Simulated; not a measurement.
Ni7+, configuration [Ar] 3d3. Method: Dirac Kohn-Sham, BLYP, spin-unpolarised, spherical densities, finite nucleus; open shells fill j = l - 1/2 first; Fermi nuclear charge, rms radius 3.7757 fm; computed with a radial shooting solver on a logarithmic mesh with Libxc functionals.

Unscreened Slater integrals over Kohn-Sham orbitals (eV). Large and small components are both included. Empty in this configuration: 3d5/2.

F0(3d3/2,3d3/2): 34.228
F2(3d3/2,3d3/2): 16.772
F0(3d3/2,3p3/2): 34.006
F2(3d3/2,3p3/2): 16.576
G1(3d3/2,3p3/2): 19.863
G3(3d3/2,3p3/2): 12.467
F0(3d3/2,3p1/2): 34.191
G1(3d3/2,3p1/2): 20.074
F0(3d3/2,3s1/2): 34.404
G2(3d3/2,3s1/2): 15.360
F0(3d3/2,3d5/2): 34.175
F2(3d3/2,3d5/2): 16.751
G2(3d3/2,3d5/2): 16.730
G4(3d3/2,3d5/2): 10.613
F0(3p3/2,3p3/2): 34.140
F2(3p3/2,3p3/2): 17.243
F0(3p3/2,3p1/2): 34.317
G2(3p3/2,3p1/2): 17.310
F0(3p3/2,3s1/2): 34.504
G1(3p3/2,3s1/2): 22.909
F0(3p3/2,3d5/2): 33.957
F2(3p3/2,3d5/2): 16.565
G1(3p3/2,3d5/2): 19.870
G3(3p3/2,3d5/2): 12.471
F0(3p1/2,3p1/2): 34.496
F0(3p1/2,3s1/2): 34.683
G1(3p1/2,3s1/2): 22.980
F0(3p1/2,3d5/2): 34.141
G3(3p1/2,3d5/2): 12.567
F0(3s1/2,3s1/2): 34.913
F0(3s1/2,3d5/2): 34.354
G2(3s1/2,3d5/2): 15.360
F0(3d5/2,3d5/2): 34.123
F2(3d5/2,3d5/2): 16.731
F4(3d5/2,3d5/2): 10.613

The run behind this took 0.08 s of wall time on one thread (processor not recorded).
